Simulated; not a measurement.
`[CH3][In]([CH3])[I]` + H–F → `[CH3][In]([F])[I]` + CH₄ at 600 K and 1 bar (ligand exchange at the In–C bond).

Isolated molecules relaxed with PBE0-D4/def2-TZVP; ΔE leaves out vibrations. CCSD(T)/CBS is the MP2 limit (def2-TZVPP, def2-QZVPP) plus CCSD(T) − MP2 in def2-TZVPP, frozen cores. This one scheme is used for every species. def2 core potentials past Kr. For I, In outer-core shells are correlated without core-valence functions, which leaves a few kJ/mol of doubt a bond.

```csv
species,CCSD(T)/CBS energy (Eh),H − E (kJ/mol),S (J/(mol·K))
`[CH3][In]([CH3])[I]`,-567.03214,251.1,502.5
H–F,-100.39570,42.3,194.0
`[CH3][In]([F])[I]`,-626.99744,151.9,458.8
CH₄,-40.46206,140.4,215.7
```

H − E and S are ideal-gas, rigid-rotor, harmonic terms from PBE0-D4/def2-TZVP. 1 Eh = 2625.50 kJ/mol, R = 8.31446 J/(mol·K).

By hand: ΔE, ΔH, ΔS and ΔG.

ΔE = (-626.99744) + (-40.46206) − (-567.03214) − (-100.39570) = -0.03166 Eh = -83.1 kJ/mol. Δ(H − E) = 151.9 + 140.4 − 251.1 − 42.3 = -1.1, so ΔH = -84.2 kJ/mol. ΔS = 458.8 + 215.7 − 502.5 − 194.0 = -22.0 J/(mol·K). ΔG = -84.2 − 600 × (-22.0)/1000 = -71.0 kJ/mol.

By hand: the equilibrium constant, and the temperature at which ΔG would vanish if ΔH and ΔS stayed fixed.

log₁₀ K = −ΔG/(RT ln 10) = 6.2. ΔG = 0 at ΔH/ΔS = 3827 K, far beyond where these terms or the molecules hold.

ΔH outweighs TΔS. A doubt of 5 kJ/mol in ΔE shifts log₁₀ K by 0.4 here. Modes under 60 cm⁻¹, often nearly free rotors, make the harmonic entropy too high. These are equilibria of isolated gas molecules and say nothing of rates. Largest T1 diagnostic: 0.013 (customary marks: 0.02 for closed shells, 0.045 for open ones).

Wall times of runs on species here (2 to 10 atoms): PBE0-D4/def2-TZVPP single point (4 runs), 0.15 to 2.9 s each on 2 to 4 threads; MP2/def2-QZVPP single point (2 runs), 13 to 17 s each on 4 threads; PBE0-D4/def2-TZVP relaxation (4 runs), 0.76 to 95 s each on 2 to 4 threads; CCSD(T)/def2-TZVPP single point (4 runs), 0.25 s to 3.9 min each on 2 to 4 threads. The processor was AMD EPYC 7B13 (where recorded). Some hosts were shared, so the times are rough. The program was a development build.
